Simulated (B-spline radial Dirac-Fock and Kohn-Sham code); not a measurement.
Form factor and incoherent scattering function of Lv

System: atomic livermorium, 1s2 2s2 2p6 3s2 3p6 3d10 4s2 4p6 4d10 4f14 5s2 5p6 5d10 5f14 6s2 6p6 6d10 7s1 7p5 (not the ground configuration).

Model: configuration-average Dirac-Fock orbitals. Program: a B-spline atomic structure program. f₀ is the Fourier transform of the spherical electron density, S the Waller-Hartree incoherent function, and s = sin θ/λ.

```
s (Å⁻¹)       f₀       S
      0  116.000   0.000
   0.09  110.867   5.295
   0.11  108.838   6.878
   0.13  106.700   8.413
   0.16  103.414  10.663
   0.19  100.129  12.865
   0.23   95.842  15.664
   0.27   91.706  18.259
   0.33   85.843  21.848
   0.39   80.432  25.234
   0.47   73.952  29.491
   0.57   66.963  34.350
   0.68   60.484  39.173
   0.82   53.672  44.612
   0.99   47.051  50.331
   1.19   41.029  56.190
   1.42   35.788  62.051
   1.71   30.707  68.431
   2.06   25.704  74.583
   2.47   20.908  79.842
   2.97   16.741  84.812
   3.56   13.873  89.815
   4.28   11.833  94.820
```

f₀ starts at the number of electrons, 116, and has fallen to half at s ≈ 0.73 Å⁻¹. The sum of ⟨r²⟩ over the electrons is 101.6 bohr². It fixes the forward electron scattering factor, f_e(0) = (a₀/3)Σ⟨r²⟩ = 17.919 Å.

Values without a named source are computed, but for edge energies of neutral atoms, which are taken from tables.
